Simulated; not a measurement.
Reaction (ligand exchange at a B–C bond): `OBCF` + `CC(=N)S` → `CC(=N)SBO` + `CF`

Computed with an electronic-structure code on PBE0-D4/def2-TZVP structures; ΔE is electronic, products minus reactants. CCSD(T)/CBS is the MP2 limit (def2-TZVPP, def2-QZVPP) plus CCSD(T) − MP2 in def2-TZVPP, frozen cores. This one scheme is used for every species. DFT in def2-TZVPP. B3LYP here is the variant with VWN-RPA as its local correlation; programs differ in this. Each species was taken in one conformer, which may not be the lowest.

| level | ΔE (kJ/mol) | difference from CCSD(T)/CBS |
| --- | --- | --- |
| r2SCAN-D4 | -72.2 | -2.1 |
| PBE0-D4 | -70.6 | -0.5 |
| B3LYP-D4 | -67.9 | 2.2 |
| ωB97M-V | -64.6 | 5.5 |
| B3LYP | -62.9 | 7.2 |
| HF/def2-TZVPP | -58.4 | 11.7 |
| CCSD/def2-TZVPP | -65.5 | 4.6 |
| CCSD(T)/def2-TZVPP | -69.6 | 0.5 |
| SCS-MP2/def2-QZVPP | -71.1 | -1.0 |
| CCSD/CBS(def2) | -66.0 | 4.1 |
| CCSD(T)/CBS | -70.1 | 0 |

Largest T1 diagnostic among the species: 0.014.

In def2-TZVPP, CCSD(T) changes the Hartree–Fock value by −11.1 kJ/mol (the triples alone add −4.0 kJ/mol) and MP2 changes it by −16.8 kJ/mol. The D4 term adds −5.0 kJ/mol with B3LYP and −2.9 kJ/mol with PBE0; it sums over pairs of atoms, weighted by their polarisabilities, and B3LYP, whose exchange is more repulsive, gets the larger term.

CCSD(T)/CBS has its own doubt, a few kJ/mol and more with outer-core shells, so smaller differences from it don't rank the levels.

Wall times of runs on species here (5 to 12 atoms): PBE0-D4/def2-TZVPP single point (4 runs), 0.55 to 3.8 s each on 2 to 4 threads; B97M-V/def2-TZVPP single point (3 runs), 2.6 to 8.5 s each on 2 threads; MP2/def2-QZVPP single point (3 runs), 8 to 35 s each on 2 to 4 threads; PBE0-D4/def2-TZVP vibrational analysis (3 runs), 7.5 to 84 s each on 2 threads. They ran on AMD EPYC 9R45 or Arm Neoverse V1 (where recorded). Some hosts were shared, and the program was a development build.
